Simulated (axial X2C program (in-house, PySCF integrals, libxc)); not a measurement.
# Ω levels of NoF from open-shell CI on f14 s1

Calculated with an in-house all-electron X2C program for linear molecules (integrals from PySCF): two-component X2C with atomic mean-field Coulomb and Gaunt terms, basis No dyall-v3z, F dyall-av3z (cores contracted in-house). Orbitals come from Hartree–Fock averaged over the configuration No f14 s1; CI then distributes these electrons over the f, s shells of No. The speed of light was multiplied by 2, so these are model numbers.

R = 2.153 Å (near the minimum of the configuration average).

Active spinors (ω > 0):

```tsv
shell	ω	ε (eV)	character
s	1/2	-2.31	77% No s, 17% No p
```

Filled shells are left out: they mix freely with the closed shells.

Lowest levels of this model:

```
  Ω  energy (cm⁻¹)    g∥  μ (D)  configuration
1/2              0  2.00  -3.08    100% f14 s1
```

g∥ is the magnitude of 2⟨Lz + ge Sz⟩ for the +Ω component. μ is positive if the F end is positive.

**Question.** From Ω and g∥ of the lowest level, whose 2⟨Lz + ge Sz⟩ is positive, find ⟨Sz⟩ and ⟨Lz⟩ (ge = 2.0023).

**Answer.** Ω = ⟨Lz⟩ + ⟨Sz⟩ = 1/2 and ⟨Lz⟩ + ge⟨Sz⟩ = 1.000, so ⟨Sz⟩ = 0.50 and ⟨Lz⟩ = 0.00.

Occupations of the active spinors in the lowest level by ω, shell by shell in order of energy: -7/2: 1.00; -5/2: 1.00 1.00; -3/2: 1.00 1.00; -1/2: 1.00 1.00 0.00; 1/2: 1.00 1.00 1.00; 3/2: 1.00 1.00; 5/2: 1.00 1.00; 7/2: 1.00. The leading determinant has weight 1.00 among 3.

This point took 3.5 s on 1 thread of Arm Neoverse N1, with other jobs on the host.

There is no dynamic correlation: spin–orbit spacings and, for f shells, spacings inside one term are the most reliable numbers, splittings between terms come out too wide, and energies between configurations are not reliable, so the lowest level need not be the ground state of the molecule. At most 4 roots were kept for each Ω > 0 (twice that for Ω = 0) within 2.2 eV of the lowest, so higher up levels can be missing between those listed; levels with Ω > 0 are doubly degenerate and listed once, Ω = 0 levels singly.
